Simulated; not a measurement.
Species: Rn0.75+. Configuration: [Xe] 4f14 5d(up 5, down 4.25) 6s2 6p6 (fractional occupations, a model configuration).

All-electron calculation, scalar-relativistic Kohn-Sham, BLYP, spin-polarised, spherical densities, finite nucleus; Fermi nuclear charge, rms radius 5.6915 fm. Program: a radial shooting solver on a logarithmic mesh with Libxc functionals.

Energy parts (eV):
total: -640749.46
kinetic: 734237.59
electron-nucleus: -1606133.32
Hartree: 242576.25
exchange-correlation: -11429.98

Orbitals (lengths in bohr, moments of r in powers of bohr; <r^-3> diverges for s and p1/2; r(90%) holds 90 % of the orbital's charge):
| orbital | occ. | eigenvalue (eV) | <r> | r(90%) | <r^-3> |
|---|---|---|---|---|---|
| 1s up | 1 | -98572.80 | 0.01504 | 0.0277 | - |
| 1s down | 1 | -98572.80 | 0.01504 | 0.0277 | - |
| 2s up | 1 | -17962.18 | 0.06326 | 0.0985 | - |
| 2s down | 1 | -17962.07 | 0.06326 | 0.0985 | - |
| 2p up | 3 | -15240.42 | 0.05799 | 0.0947 | 35850 |
| 2p down | 3 | -15240.33 | 0.05799 | 0.0947 | 35850 |
| 3s up | 1 | -4414.395 | 0.1632 | 0.239 | - |
| 3s down | 1 | -4414.348 | 0.1632 | 0.239 | - |
| 3p up | 3 | -3644.397 | 0.1660 | 0.248 | 8471 |
| 3p down | 3 | -3644.345 | 0.1660 | 0.248 | 8471 |
| 3d up | 5 | -2904.760 | 0.1506 | 0.233 | 995.4 |
| 3d down | 5 | -2904.677 | 0.1506 | 0.233 | 995.4 |
| 4s up | 1 | -1061.218 | 0.3567 | 0.510 | - |
| 4s down | 1 | -1061.111 | 0.3567 | 0.510 | - |
| 4p up | 3 | -808.9755 | 0.3817 | 0.552 | 2142 |
| 4p down | 3 | -808.8750 | 0.3817 | 0.552 | 2142 |
| 4d up | 5 | -531.3398 | 0.3987 | 0.592 | 225.5 |
| 4d down | 5 | -531.2232 | 0.3987 | 0.592 | 225.5 |
| 4f up | 7 | -228.7048 | 0.4070 | 0.639 | 48.01 |
| 4f down | 7 | -228.5690 | 0.4069 | 0.638 | 48.03 |
| 5s up | 1 | -213.1643 | 0.7674 | 1.09 | - |
| 5s down | 1 | -212.6115 | 0.7670 | 1.09 | - |
| 5p up | 3 | -139.1749 | 0.8673 | 1.24 | 450.5 |
| 5p down | 3 | -138.5444 | 0.8671 | 1.24 | 451.2 |
| 5d up | 5 | -56.9385 | 1.063 | 1.57 | 35.46 |
| 5d down | 4.25 | -56.3142 | 1.065 | 1.57 | 35.41 |
| 6s up | 1 | -29.9508 | 1.807 | 2.59 | - |
| 6s down | 1 | -29.7407 | 1.812 | 2.60 | - |
| 6p up | 3 | -14.5595 | 2.318 | 3.41 | 56.06 |
| 6p down | 3 | -14.4697 | 2.326 | 3.42 | 55.42 |

The highest occupied level is 6p down at -14.470 eV. The electron density at the nucleus is 4.096e+06 e/bohr^3 (large components only). The spin density at the nucleus is -0.708 e/bohr^3 (1s -0.175, 2s -1.500, 3s 0.085, 4s 1.575, 5s -7.117, 6s 6.423). The density falls to 0.001 e/bohr^3 at r = 4.33 bohr. Spin moment in Bohr magnetons: 0.75.

Cost: the run behind this needed 0.37 s on one thread (processor not recorded).
